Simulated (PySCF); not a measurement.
## How methods differ on the ionisation energy of Rn⁷¹⁺

Rn⁷¹⁺ [Ne] 3s2 3p3 (4S) → Rn⁷²⁺ [Ne] 3s2 3p2 (3P), as a difference of total energies. Calculation: PySCF 2.14, in an uncontracted even-tempered set (16 s from 23 bohr⁻², ratio 2.5; 10 p from 30 bohr⁻², ratio 2.5; 4 d from 110 bohr⁻², ratio 2.7; 4 f from 170 bohr⁻², ratio 2.7); the non-relativistic Hamiltonian (point nucleus). Correlated levels: outer shells: 1s2 frozen; virtual orbitals above 40 to 60 times the deepest correlated orbital energy dropped. The calculations carry no spin-orbit coupling.

```json
{"method": "UHF", "ionisation energy (eV)": "8532.7"}
{"method": "MP2 (outer shells)", "ionisation energy (eV)": "8532.6"}
{"method": "SCS-MP2 (outer shells)", "ionisation energy (eV)": "8532.2"}
{"method": "CCSD (outer shells)", "ionisation energy (eV)": "8531.9"}
{"method": "CCSD(T) (outer shells)", "ionisation energy (eV)": "8531.8"}
```

Spin-orbit coupling is strong in these open shells (close to jj coupling). The scalar numbers leave it out and a first-order estimate fails, so it can dominate the gap to the real levels.

The ground level that NIST lists for one species does not belong to the high-spin term computed here, so part of any gap is the choice of state.

All relativistic terms are absent from these numbers, so their closeness to the reference says little about the methods.

For comparison: 8710 ± 60 eV (theoretical estimate listed by NIST; NIST Atomic Spectra Database, ionization energies).
